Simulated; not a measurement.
The fermium ion Fm51+, configuration [Kr] 4d10 4f1 5p2 (not the ground configuration). Calculated with a radial shooting solver on a logarithmic mesh with Libxc functionals: scalar-relativistic Kohn-Sham, OLYP, spin-polarised, spherical densities, finite nucleus; open shells are filled with parallel spins first (spin-orbit coupling, left out, can overturn this in heavy ions); Fermi nuclear charge, rms radius 5.89 fm (estimated from 0.836 A^(1/3) + 0.57 fm).

Normalised radial functions P(r) = r R(r), r in bohr:

| r | 4s down | 4d down |
|---|---|---|
| 0.001572 | 0.5167 | 0.0003 |
| 0.002031 | 0.5775 | 0.0007 |
| 0.002624 | 0.6316 | 0.0013 |
| 0.003389 | 0.6701 | 0.0025 |
| 0.004378 | 0.6805 | 0.0048 |
| 0.005656 | 0.6465 | 0.0093 |
| 0.007306 | 0.5491 | 0.0179 |
| 0.009437 | 0.3701 | 0.0340 |
| 0.01209 | 0.1097 | 0.0624 |
| 0.01562 | -0.2374 | 0.1145 |
| 0.02018 | -0.6143 | 0.2037 |
| 0.02607 | -0.9176 | 0.3481 |
| 0.03367 | -0.9951 | 0.5635 |
| 0.04349 | -0.6973 | 0.8480 |
| 0.05618 | 0.0078 | 1.1541 |
| 0.07258 | 0.8916 | 1.3587 |
| 0.093 | 1.4260 | 1.2731 |
| 0.1201 | 1.0987 | 0.7075 |
| 0.1552 | -0.1927 | -0.3359 |
| 0.2005 | -1.6975 | -1.4860 |
| 0.259 | -2.3395 | -2.1259 |
| 0.3345 | -1.8061 | -1.8956 |
| 0.4321 | -0.8354 | -1.0984 |
| 0.5582 | -0.2201 | -0.3944 |
| 0.7153 | -0.0318 | -0.0842 |
| 0.9239 | -0.0019 | -0.0083 |
| 1.193 | 0.0000 | -0.0003 |
| 1.542 | 0.0000 | 0.0000 |

4s down: eigenvalue -4166.7 eV, 3 radial nodes at r = 0.0132, 0.0561, 0.150 bohr, <r> = 0.265 bohr, 90 % of the charge inside 0.377 bohr. 4d down: eigenvalue -3210.0 eV, 1 radial node at r = 0.144 bohr, <r> = 0.284 bohr, 90 % of the charge inside 0.414 bohr.

Timing: the run behind this took 0.28 s (wall time) on one thread of Arm Neoverse N1. The host was shared with other jobs, which can slow a run.
